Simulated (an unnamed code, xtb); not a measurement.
Ranking isomers of C5H4N2O

6 gas-phase structures of C5H4N2O, from a drawn sample of its isomers (lower ones may exist). Each was relaxed with GFN2-xTB:

A. `N#CC1=NCOC=C1`, a singlet
B. `Cc1cc(C#N)no1`, a singlet
C. `N#Cc1cocc1N`, a singlet
D. `Cc1nc(C#N)co1`, a singlet
E. `Cc1ncc(C#N)o1`, a singlet
F. `O=Cc1ncccn1`, a singlet

Make a reasoned guess at their ranking by r2SCAN-D4/def2-SVP//GFN2-xTB single-point energy.

Calculated order at r2SCAN-D4/def2-SVP//GFN2-xTB: F (0.0), E (14.6), D (14.6), C (47.7), A (126.8), B (128.4) kJ/mol. Less than 1 kcal/mol parts E and D; A and B, so the order within those pairs means little. CCSD(T)/def2-SVP + ΔMP2/def2-TZVPP after further relaxation puts D lowest instead.

Energies above the lowest of each column, in kJ/mol; the last columns are at r2SCAN-D4/def2-SVP geometries and were run for some of them only (a dash: not run or not comparable):

```
structure  GFN2-xTB  HF/STO-3G  r2SCAN-D4/def2-SVP//GFN2-xTB  r2SCAN-D4/def2-SVP  CCSD(T)/def2-SVP + ΔMP2/def2-TZVPP
        F      28.9      106.8                           0.0                 0.0                                 4.8
        E       0.0        6.6                          14.6                12.5                                 4.0
        D       1.3        0.0                          14.6                13.1                                 0.0
        C      46.4       90.6                          47.7                46.6                                43.0
        A     113.6      141.5                         126.8                   –                                   –
        B     121.1       63.2                         128.4                   –                                   –
```

CCSD(T)/def2-SVP + ΔMP2/def2-TZVPP puts D lowest of those it was run on, with E within 1 kcal/mol; r2SCAN-D4/def2-SVP//GFN2-xTB picks F, r2SCAN-D4/def2-SVP picks F. CCSD(T)/def2-SVP + ΔMP2/def2-TZVPP orders those it was run on as D (0.0), E (4.0), F (4.8), C (43.0) kJ/mol. Less than 1 kcal/mol parts D and E; E and F, so the order within those pairs means little. Flexible structures stand in one conformer each, not always the lowest. Frequencies (GFN2-xTB) were run for C, D, E, F alone. ΔMP2 is the change of the MP2 energy from the smaller to the larger basis.

Over these structures GFN2-xTB departs from r2SCAN-D4/def2-SVP//GFN2-xTB by 11.5 kJ/mol on average once a common shift is removed. The r2SCAN-D4/def2-SVP//GFN2-xTB energy: about 1.3 s on a shared host (unnamed code, xtb 6.7.1).

Hardware used for the timed runs behind this: 4 threads of Arm Neoverse V2. The machines were shared with other jobs. The unnamed code was a development build.
